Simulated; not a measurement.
Results of a calculation; reference values are marked as such.
Initial-state core-level shifts of neutral neptunium when its valence configuration changes from [Rn] 5f4 6d1 7s2. Code: a radial shooting solver on a logarithmic mesh with Libxc functionals. Model: scalar-relativistic Kohn-Sham, PBE, spin-unpolarised, spherical densities, point nucleus. Shifts are changes of the shell-averaged eigenvalues in eV (positive: less bound).

valence,1s,2s,3p,6s
5f5 6d1 7s1,+4.246,+4.468,+4.708,+3.298
5f2 6d3 7s2,-9.208,-9.734,-10.486,-5.795
5f5 7s2,+3.847,+4.039,+4.299,+2.761
5f2 6d3 7s1.5 7p0.5,-9.965,-10.483,-11.238,-6.547
5f4 6d2 7s1,+0.750,+0.791,+0.774,+0.851
5f4 6d3,+1.287,+1.364,+1.333,+1.489
5f1.5 6d3 7s1.5 7p1,-13.920,-14.620,-15.597,-9.414
5f3 6d2 7s2,-4.413,-4.656,-4.998,-2.891

Timing: 9 timed runs behind this took 0.21 to 0.5 s of wall time each (median 0.22 s), on one thread (processor not recorded).
